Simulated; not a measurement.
`[OH][Sc]([OH])[F]` + `C[O][Sn]([NH2])([F])[F]` → `[NH2][Sc]([OH])[F]` + `C[O][Sn]([OH])([F])[F]`  (redistribution)

Calculated with an electronic-structure code (gas phase, PBE0-D4/def2-TZVP geometries, no zero-point term in ΔE). CBS: MP2 limit from def2 TZ/QZ plus the TZ coupled-cluster correction, frozen cores. DFT in def2-TZVPP. def2 core potentials past Kr. For Sc, Sn outer-core shells are correlated without core-valence functions, which leaves a few kJ/mol of doubt a bond. Scalar relativity is left out up to krypton. One conformer a species, not always the lowest.

```tsv
level	ΔE (kJ/mol)
PBE	53.9
HF/def2-SVP	74.5
CCSD/def2-SVP	73.9
HF/CBS(def2)	61.1
```

**Question.** What does CCSD(T)/CBS give? (An estimate is asked.)

**Answer.** The program gave: +60.3 kJ/mol. The listed levels differ from it by -6.4, 14.2, 13.6, 0.8 kJ/mol.

Largest T1 diagnostic among the species: 0.016.

At CCSD(T), def2-SVP lies +13.2 kJ/mol from the extrapolated value and def2-TZVPP +0.2 kJ/mol. From BLYP to BHLYP (50 % exact exchange), in def2-TZVPP and without D4, ΔE moves by +8.3 kJ/mol. Leaving LDA and LC-ωPBE aside and taking each functional with its dispersion term where it has one, the values, not all of them listed here, spread over 9.7 kJ/mol, from revPBE-D4 to BHLYP-D4. LDA lies +7.2 kJ/mol from PBE without D4.

CCSD(T)/CBS has its own doubt, a few kJ/mol and more with outer-core shells, so smaller differences from it don't rank the levels.

Wall-clock times of runs on species here (6 to 11 atoms): revPBE-D4/def2-TZVPP single point (4 runs), 2.4 to 3.1 s each on 2 threads; PBE0-D4/def2-TZVP vibrational analysis (4 runs), 85 s to 2.5 min each on 2 threads, plus one NVIDIA H100 GPU for 2 of the runs. The processor was AMD EPYC 7R13 (where recorded). Some hosts and some GPUs were shared, and the program was a development build.
